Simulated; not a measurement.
Breaking the Zn1–H2 bond in H2SeZn (SMILES [ZnH][SeH]) (multiplicity 1 held, fragments rigid). Energies count from the point at 1.536 Å.
Geometry at that point (charge 0, multiplicity 1):
```json
[
 {"atom": "Zn", "x (Å)": "-0.7092", "y (Å)": "-0.5098", "z (Å)": "-0.8288"},
 {"atom": "H", "x (Å)": "-1.6137", "y (Å)": "-1.1646", "z (Å)": "-1.8828"},
 {"atom": "Se", "x (Å)": "0.6540", "y (Å)": "0.5053", "z (Å)": "0.7407"},
 {"atom": "H", "x (Å)": "0.6550", "y (Å)": "-0.7187", "z (Å)": "1.5618"}
]
```

Restricted levels (R-, RO-) in cc, def2 and unpolarised 6-31G sets keep to the state of the molecule at rest. Unrestricted levels (U-) break spin symmetry where that is lower. Active spaces are followed from a long bond inwards. Levels need not reach the same state.

Cores are frozen in the correlated methods. Filled d and f shells under p-block atoms count as core.

Programs: an electronic-structure code (Gaussian orbitals).

```json
[
 {"level": "U-HF/def2-SVP", "energy at R = 4.914 Å (kcal/mol)": "58.33"},
 {"level": "U-MP2/def2-SVP", "energy at R = 4.914 Å (kcal/mol)": "73.71"},
 {"level": "R-SCS-MP2/def2-SVP", "energy at R = 4.914 Å (kcal/mol)": "[?]"},
 {"level": "U-CCSD/def2-SVP", "energy at R = 4.914 Å (kcal/mol)": "75.59"},
 {"level": "R-CCSD(T)/def2-SVP", "energy at R = 4.914 Å (kcal/mol)": "66.12"},
 {"level": "R-CCSDT/def2-SVP", "energy at R = 4.914 Å (kcal/mol)": "76.24"},
 {"level": "R-CCSDT(Q)/def2-SVP", "energy at R = 4.914 Å (kcal/mol)": "74.08"},
 {"level": "SC-NEVPT2 on CASSCF(2,2)/def2-SVP", "energy at R = 4.914 Å (kcal/mol)": "73.05"},
 {"level": "FIC-MRCISD+Q on CASSCF(2,2)/def2-SVP", "energy at R = 4.914 Å (kcal/mol)": "76.40"}
]
```

Problem. Fill in the missing entries.

Solution. 
- R-SCS-MP2/def2-SVP, energy at R = 4.914 Å (kcal/mol): 101.41

With the bond this long, R-SCS-MP2 ends far too high and R-CCSD(T) falls too low (66.12 kcal/mol, against 75.59 from U-CCSD and 76.40 from FIC-MRCISD+Q): both are failures of these methods on a closed-shell reference, not the bond's true energy.

Doubts at one or more of the structures used: a spin-contaminated determinant (U-HF/def2-SVP, U-MP2/def2-SVP, U-CCSD/def2-SVP); a restricted determinant that unrestricted orbitals would lower (R-SCS-MP2/def2-SVP, R-CCSD(T)/def2-SVP, R-CCSDT/def2-SVP, R-CCSDT(Q)/def2-SVP); other coupled-cluster roots lie near (R-CCSD(T)/def2-SVP, R-CCSDT/def2-SVP, R-CCSDT(Q)/def2-SVP); T1 above 0.05 (R-CCSD(T)/def2-SVP, R-CCSDT/def2-SVP, R-CCSDT(Q)/def2-SVP).

The program is a quantum-chemistry and plane-wave code.
